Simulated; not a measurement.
All-electron atom: the niobium ion Nb4+ in [Kr] 4d1. Calculated with a radial shooting solver on a logarithmic mesh with Libxc functionals: scalar-relativistic Kohn-Sham, PBE, spin-polarised, spherical densities, finite nucleus; open shells are filled with parallel spins first (spin-orbit coupling, left out, can overturn this in heavy ions); Fermi nuclear charge, rms radius 4.324 fm.

Unscreened Slater integrals over Kohn-Sham orbitals (eV). They are taken over the spin-up orbitals. Empty in this configuration: 5s.

\begin{tabular}{lr}
integral & value \\ \hline
F0(4d,4d) & 15.285 \\
F2(4d,4d) & 7.8493 \\
F4(4d,4d) & 5.1895 \\
F0(4d,4p) & 17.004 \\
F2(4d,4p) & 8.4950 \\
G1(4d,4p) & 10.591 \\
G3(4d,4p) & 6.5119 \\
F0(4d,4s) & 17.561 \\
G2(4d,4s) & 7.6572 \\
F0(4d,3d) & 20.442 \\
F2(4d,3d) & 3.7890 \\
F4(4d,3d) & 1.6429 \\
G0(4d,3d) & 1.2546 \\
G2(4d,3d) & 1.3991 \\
G4(4d,3d) & 1.0494 \\
F0(4d,5s) & 10.967 \\
G2(4d,5s) & 2.1970 \\
F0(4p,4p) & 19.551 \\
F2(4p,4p) & 10.354 \\
F0(4p,4s) & 20.450 \\
G1(4p,4s) & 13.919 \\
F0(4p,3d) & 25.241 \\
F2(4p,3d) & 5.8525 \\
G1(4p,3d) & 1.8945 \\
G3(4p,3d) & 1.8228 \\
F0(4p,5s) & 11.476 \\
G1(4p,5s) & 1.0413 \\
F0(4s,4s) & 21.509 \\
F0(4s,3d) & 27.348 \\
G2(4s,3d) & 2.2740 \\
F0(4s,5s) & 11.639 \\
G0(4s,5s) & 0.69179 \\
F0(3d,3d) & 57.344 \\
F2(3d,3d) & 28.160 \\
F4(3d,3d) & 17.871 \\
F0(3d,5s) & 12.688 \\
G2(3d,5s) & 0.40463 \\
F0(5s,5s) & 9.3684 \\
\end{tabular}

Derived for the open shells (J is the average intra-shell exchange parameter used in DFT+U). 4d: Racah B = F2/49 - 5 F4/441 = 0.1014 eV, C = 35 F4/441 = 0.4119 eV, C/B = 4.06, F4/F2 = 0.661, J = (F2 + F4)/14 = 0.9313 eV.

The run behind this took 0.19 s of wall time on one thread of Arm Neoverse V2. The host was shared with other jobs, which can slow a run.
